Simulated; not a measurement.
Reaction (ligand exchange at the Si–N bond): `CN[SiH](C)S` + NH₃ → `C[SiH](N)S` + CH₃NH₂

Gas-phase electronic energies from the program, PBE0-D4/def2-TZVP geometries. CCSD(T)/CBS adds triple-zeta CCSD(T) − MP2 to the extrapolated MP2 energy (def2 sets, frozen cores). This one scheme is used for every species. DFT in def2-TZVPP. B3LYP here is the variant with VWN-RPA as its local correlation; programs differ in this. One conformer a species, not always the lowest.

`CN[SiH](C)S`:

Cartesian coordinates in Å:
```
C 0.590 0.479 1.888
N 0.697 -0.517 0.845
Si 0.233 -0.321 -0.790
C -1.321 0.700 -0.876
S -0.014 -2.329 -1.503
H 1.486 1.106 1.987
H 0.397 0.010 2.857
H -0.252 1.143 1.682
H 1.374 -1.238 1.040
H 1.247 0.301 -1.696
H -1.682 0.725 -1.907
H -2.108 0.275 -0.249
H -1.142 1.732 -0.563
H 0.495 -2.065 -2.717
```

NH₃:

Z-matrix (Å, degrees):
```
N
H 1 1.013
H 1 1.013 2 107.1
H 1 1.013 2 107.1 3 -114.5
```

`C[SiH](N)S`:

Cartesian coordinates in Å:
```
C 0.507 0.865 -1.107
Si -0.335 -0.021 0.296
N 0.879 -0.721 1.275
S -1.566 -1.663 -0.331
H -0.236 1.302 -1.779
H 1.140 1.676 -0.735
H 1.126 0.175 -1.684
H -1.263 0.926 0.981
H 1.790 -0.300 1.359
H 0.653 -1.302 2.065
H -2.696 -0.936 -0.341
```

CH₃NH₂:

Cartesian coordinates in Å:
```
C 0.198 0.253 0.469
N 0.003 -0.377 -0.826
H -0.708 0.356 1.084
H 0.618 1.251 0.326
H 0.928 -0.321 1.044
H -0.663 0.146 -1.380
H -0.377 -1.308 -0.716
```

Problem. Is it downhill or uphill in electronic energy at CCSD(T)/CBS, and by how much? (Best estimate.)

Solution. The calculation gave: Nearly level: ΔE = +2.7 kJ/mol.

Problem. What do these levels give: PBE0-D4, r2SCAN, PBE0, B3LYP, CCSD(T)/def2-TZVPP, MP2/CBS(def2)? (An estimate is asked.)

Solution. Computed: PBE0-D4 2.2, r2SCAN 0.2, PBE0 -1.4, B3LYP -3.3, CCSD(T)/def2-TZVPP 3.1, MP2/CBS(def2) 3.7 kJ/mol.

Largest T1 diagnostic among the species: 0.010.

The D4 term adds +6.0 kJ/mol with B3LYP and +3.6 kJ/mol with PBE0; it sums over pairs of atoms, weighted by their polarisabilities, and B3LYP, whose exchange is more repulsive, gets the larger term. In def2-TZVPP, CCSD(T) changes the Hartree–Fock value by +9.6 kJ/mol (the triples alone add +1.6 kJ/mol) and MP2 changes it by +10.6 kJ/mol.

Wall-clock times of runs on species here (4 to 14 atoms): PBE0-D4/def2-TZVPP single point (4 runs), 0.46 to 4.3 s each; PBE0-D4/def2-TZVP relaxation (4 runs), 2.4 to 41 s each; PBE0-D4/def2-TZVP vibrational analysis (3 runs), 7.5 s to 4.4 min each; CCSD(T)/def2-TZVPP single point (4 runs), 1.6 s to 14 min each. They ran on 2 to 4 threads of various AMD EPYC and Arm Neoverse processors (where recorded). Some hosts were shared with other jobs. The program was a development build.
